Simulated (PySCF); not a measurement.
Where the electron goes

C₂F₆S.
Atom-mapped SMILES: `[F:1][C:2]([F:3])([F:4])[S:5][C:6]([F:7])([F:8])[F:9]`

Geometry (PBE0-D3(BJ)/def2-SVP, Å), atoms numbered from 1 in this order:
```xyz
9
C2F6S angstrom
F      1.5033    0.4723   -1.2989
C      1.3004   -0.4907   -0.4134
F      2.4293   -0.7241    0.2389
F      0.9596   -1.5853   -1.0736
S      0.0708   -0.0241    0.8539
C     -1.2957    0.4873   -0.2436
F     -1.0253    1.6006   -0.9039
F     -1.6064   -0.4455   -1.1303
F     -2.3407    0.7022    0.5417
```

The calculation used TDDFT PBE0/def2-SVPD, vertical, gas phase, core orbitals frozen in the response in PySCF.

Frontier orbitals with the atoms that hold most of them (Löwdin shares over 4%, at most four atoms; ? is withheld):

```csv
orbital,ε (eV),atoms
HOMO-3,-12.67,"F7 19%, F4 19%, F8 16%, F1 16%"
HOMO-2,-11.63,"S5 24%, F3 16%, F9 16%, C2 8%"
HOMO-1,-10.94,"S5 54%, F8 8%, F1 8%, C6 7%"
HOMO,-8.76,?
LUMO,?,?
LUMO+1,0.40,"S5 48%, C6 13%, C2 13%, F3 8%"
LUMO+2,0.82,"S5 38%, C2 13%, C6 13%, F8 8%"
```

(1) Give the leading atoms of the HOMO.

(2) Give the leading atoms of the LUMO.

(3) What is the LUMO energy, and the HOMO–LUMO gap?

Answers

(1) S5 (bonded to 2 C) 74%; C6 (bonded to 3 F and S) 6%; C2 (bonded to 3 F and S) 6%. By element: sulfur 74%, carbon 12%.

(2) S5 (bonded to 2 C) 55%; C2 (bonded to 3 F and S) 13%; C6 (bonded to 3 F and S) 13%. By element: sulfur 55%, carbon 26%.

(3) ε(LUMO) = -1.00 eV; the gap is 7.76 eV (0.2853 hartree).

Q: How does S1 compare with the orbital gap of 7.76 eV?

A: S1 is at 5.81 eV (f = 0.0000), 1.95 eV below the gap, made of HOMO→LUMO (99%). 

Q: Give energy, strength and leading configuration of S1, S2 and S4, and follow the Löwdin shares of the leading atoms from the occupied to the empty orbital.

A: 
- S1 (5.81 eV, f 0.0000), HOMO→LUMO (99%): S5 74% → 55%, C6 6% → 13%, C2 6% → 13%
- S2 (7.81 eV, f 0.0024), HOMO→LUMO+1 (92%): S5 74% → 48%, C6 6% → 13%
- S4 (8.59 eV, f 0.040), HOMO-1→LUMO (77%): S5 54% → 55%, F8 8% → at most 4%, C2 at most 8% → 13%

Run time: the TDDFT PBE0/def2-SVPD run behind this (9 atoms in its input) took 64 s of wall time on one thread of Arm Neoverse V1, with a peak memory of 0.94 GiB. The host was shared with other jobs.
